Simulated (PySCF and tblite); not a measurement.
Results of a calculation; reference values are marked as such.
System: C7H5NO, numbered as in [CH:1]#[C:2][c:3]1[n:4][o:5][cH:6][c:7]1[CH:8]=[CH2:9].

Geometries: GFN2-xTB; energies: PBE0/pcSseg-1 + D3(BJ); zero-point and thermal terms from GFN2-xTB harmonic modes (soft modes blended into free rotors). Rates follow Eyring's equation with the number of equivalent paths and no tunnelling. Run with tblite and PySCF.

Q: What barrier does the rotation about the C7–C8 bond (torsion C3–C7–C8–C9 from 180° to 360°, rising) meet, and how fast is it at 298 K?

A: The electronic barrier is 3.3 kcal/mol and ΔG‡(298 K) 3.5 kcal/mol, over a C1 saddle with an imaginary mode of 98i cm⁻¹ (GFN2-xTB). With 2 equivalent paths, k is 3.3×10¹⁰ s⁻¹, a mean lifetime of the start of 30 ps against this motion. The end lies 0.3 kcal/mol below the start in free energy.

The run behind this (14 atoms in its input) needed 59 s (wall time) on one thread of Arm Neoverse V2, with a peak memory of 0.89 GiB. The host was shared, so the time is rough.
